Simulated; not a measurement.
Species: Hf5+. Configuration: [Xe] 4f13. Calculated with a radial shooting solver on a logarithmic mesh with Libxc functionals: Dirac Kohn-Sham, PBE, spin-unpolarised, spherical densities, finite nucleus; open shells fill j = l - 1/2 first; Fermi nuclear charge, rms radius 5.347 fm.

Unscreened Slater integrals over Kohn-Sham orbitals (eV). Large and small components are both included.

| integral | value |
|---|---|
| F0(4f7/2,4f7/2) | 38.770 |
| F2(4f7/2,4f7/2) | 18.618 |
| F4(4f7/2,4f7/2) | 11.719 |
| F6(4f7/2,4f7/2) | 8.4411 |
| F0(4f7/2,4f5/2) | 39.046 |
| F2(4f7/2,4f5/2) | 18.755 |
| F4(4f7/2,4f5/2) | 11.806 |
| G2(4f7/2,4f5/2) | 18.690 |
| G4(4f7/2,4f5/2) | 11.767 |
| G6(4f7/2,4f5/2) | 8.4769 |
| F0(4f7/2,5p3/2) | 23.077 |
| F2(4f7/2,5p3/2) | 7.5134 |
| G2(4f7/2,5p3/2) | 3.3984 |
| G4(4f7/2,5p3/2) | 2.7341 |
| F0(4f7/2,5p1/2) | 24.442 |
| G4(4f7/2,5p1/2) | 3.2658 |
| F0(4f5/2,4f5/2) | 39.327 |
| F2(4f5/2,4f5/2) | 18.898 |
| F4(4f5/2,4f5/2) | 11.898 |
| F0(4f5/2,5p3/2) | 23.133 |
| F2(4f5/2,5p3/2) | 7.4381 |
| G2(4f5/2,5p3/2) | 3.3001 |
| G4(4f5/2,5p3/2) | 2.6669 |
| F0(4f5/2,5p1/2) | 24.507 |
| G2(4f5/2,5p1/2) | 4.0321 |
| F0(5p3/2,5p3/2) | 18.997 |
| F2(5p3/2,5p3/2) | 10.318 |
| F0(5p3/2,5p1/2) | 19.626 |
| G2(5p3/2,5p1/2) | 10.477 |
| F0(5p1/2,5p1/2) | 20.349 |

The calculation behind this took 0.15 s of wall time on one thread (processor not recorded).
